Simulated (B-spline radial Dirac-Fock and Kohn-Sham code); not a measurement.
**Ds¹⁰⁴⁺: scattering cross sections and density moments**

System: Ds¹⁰⁴⁺, configuration 1s2 2s2 2p2 (predicted ground configuration).

The run's input, task.json:

```json
{"items": [{
  "Z": 110,
  "q": 104,
  "cfg": [[1, 0, 2], [2, 0, 2], [2, 1, 2]],
  "A": 282,
  "rrms": 6.0522,
  "do": ["scatter"],
  "s": [0.0, 0.05, 0.1, 0.15, 0.2, 0.25, 0.3, 0.35, 0.4, 0.45, 0.5, 0.6, 0.7, 0.8, 0.9, 1.0, 1.1, 1.2, 1.4, 1.6, 1.8, 2.0, 2.5, 3.0, 3.5, 4.0, 5.0, 6.0],
  "pz": [0, 0.1, 0.2, 0.3, 0.4, 0.5, 0.6, 0.8, 1.0, 1.2, 1.4, 1.6, 1.8, 2.0, 2.5, 3.0, 4.0, 5.0, 7.0, 10.0, 15.0, 20.0, 30.0, 40.0, 60.0, 100.0],
  "hv_scatter": [1000, 5000, 10000, 20000, 50000, 200000, 500000, 1000000]
}]}
```

Launch: `python xray_run.py task.json out`

Level of theory: relativistic Hartree-Fock (Dirac-Fock) wave functions, averaged over the configuration; a radial atomic solver.

| Quantity | Value |
| --- | --- |
| Sum of ⟨r⟩ | 0.1811 bohr |
| Sum of ⟨r²⟩ | 0.008342 bohr² |
| Sum of ⟨1/r⟩ | 524.49 per bohr |
| Langevin diamagnetic susceptibility | -0.00661 × 10⁻⁶ cm³/mol |
| Lamb shielding (α²/3)Σ⟨1/r⟩ | 9310 ppm |

Coherent scattering is the Thomson cross section weighted by f₀², without anomalous dispersion; incoherent scattering is Klein-Nishina weighted by S. The Lamb formula is the non-relativistic shielding expression. Electron correlation is left out. A dash stands where the photon energy is too low for the impulse approximation behind that column.

```tsv
hν (keV)	coherent (b)	incoherent (b)	incoherent per electron (b)
1	23.95	–	–
5	23.91	–	–
10	23.79	–	–
20	23.33	–	–
50	20.50	–	–
200	6.944	–	–
500	2.089	1.304	0.217
1000	0.6878	1.106	0.184
```

Incoherent scattering overtakes coherent scattering between 500 and 1000 keV.

Values without a named source are computed, but for edge energies of neutral atoms, which are taken from tables.
